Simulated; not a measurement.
Mulliken charges of `[TeH]C1[O][AlH][SiH2]1` from ωB97M-V/def2-TZVPP (PBE0-D4/def2-TZVP geometry).

```csv
atom,x (Å),y (Å),z (Å),charge (e)
Te1,-0.123,0.300,-2.564,0.060
C2,0.648,-0.326,-0.639,-0.145
O3,0.110,-1.567,-0.201,-0.348
Al4,-0.669,-1.237,1.311,0.390
Si5,0.272,0.920,0.790,0.016
H6,-1.419,1.109,-1.912,-0.030
H7,1.719,-0.434,-0.837,0.150
H8,-1.444,-2.313,2.169,-0.067
H9,1.510,1.380,1.480,-0.019
H10,-0.521,2.117,0.406,-0.005
```

Q: By hand: the dipole of these point charges (1 e Å = 4.8032 D).

A: Σ q r = (-0.025, 0.163, 0.289) e Å, of length 0.333 e Å = 1.60 D.

Q: How does the dipole of the full density compare? (Estimate.)

A: The calculation gave: (-0.032, 0.090, 0.437) e Å, 2.15 D; the point charges give 0.74 times that, at 18° from its direction.

Point charges leave out the atoms' own dipoles, such as those of lone pairs, and Mulliken's split depends on the basis, so the two needn't agree.

Wall times of runs on this molecule (10 atoms): PBE0-D4/def2-TZVPP single point, 4.9 s; wB97M-V/def2-TZVPP single point, 19 s; PBE0-D4/def2-TZVP relaxation, 71 s. They ran on 4 threads of Arm Neoverse V1. The hosts were shared, and the program was a development build.
